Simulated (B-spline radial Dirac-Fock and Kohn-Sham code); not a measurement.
**Magnetic form factor of the 3d shell of Fm⁷⁶⁺**

System: the Fm⁷⁶⁺ ion, configuration [Ar] 3d6.

The run's input, task.json:

```json
{"items": [{
  "Z": 100,
  "q": 76,
  "cfg": [[1, 0, 2], [2, 0, 2], [2, 1, 6], [3, 0, 2], [3, 1, 6], [3, 2, 6]],
  "A": 257,
  "rrms": 5.8852,
  "do": ["scatter"],
  "s": [0.0, 0.05, 0.1, 0.15, 0.2, 0.25, 0.3, 0.35, 0.4, 0.45, 0.5, 0.6, 0.7, 0.8, 0.9, 1.0, 1.1, 1.2, 1.4, 1.6, 1.8, 2.0, 2.5, 3.0, 3.5, 4.0, 5.0, 6.0],
  "pz": [0, 0.1, 0.2, 0.3, 0.4, 0.5, 0.6, 0.8, 1.0, 1.2, 1.4, 1.6, 1.8, 2.0, 2.5, 3.0, 4.0, 5.0, 7.0, 10.0, 15.0, 20.0, 30.0, 40.0, 60.0, 100.0],
  "hv_scatter": [1000, 5000, 8047.8, 10000, 30000, 50000, 100000, 1000000]
}]}
```

Run with: `python xray_run.py task.json out`

Model: relativistic Hartree-Fock (Dirac-Fock) wave functions, averaged over the configuration. Program: a radial finite-basis atomic code. ⟨j_K⟩ is the integral of the 3d radial density with the spherical Bessel function j_K(4πsr), s = sin θ/λ.

```tsv
s (Å⁻¹)	⟨j0⟩	⟨j2⟩	⟨j4⟩
0	1.0000	0.0000	0.0000
0.05	0.9997	0.0001	0.0000
0.1	0.9988	0.0005	0.0000
0.15	0.9973	0.0011	0.0000
0.2	0.9953	0.0019	0.0000
0.25	0.9926	0.0029	0.0000
0.3	0.9894	0.0042	0.0000
0.35	0.9856	0.0057	0.0000
0.4	0.9812	0.0075	0.0000
0.45	0.9763	0.0094	0.0000
0.5	0.9709	0.0116	0.0001
0.6	0.9583	0.0165	0.0001
0.7	0.9437	0.0222	0.0002
0.8	0.9271	0.0287	0.0003
0.9	0.9086	0.0358	0.0005
1	0.8884	0.0435	0.0008
1.1	0.8667	0.0517	0.0012
1.2	0.8434	0.0604	0.0017
1.4	0.7931	0.0787	0.0029
1.6	0.7387	0.0978	0.0048
```

Radial moments of the shell: ⟨r²⟩ = 0.01605, ⟨r⁴⟩ = 0.0004324, ⟨r⁶⟩ = 1.756e-05 in powers of bohr.

Values without a named source are computed, but for edge energies of neutral atoms, which are taken from tables.
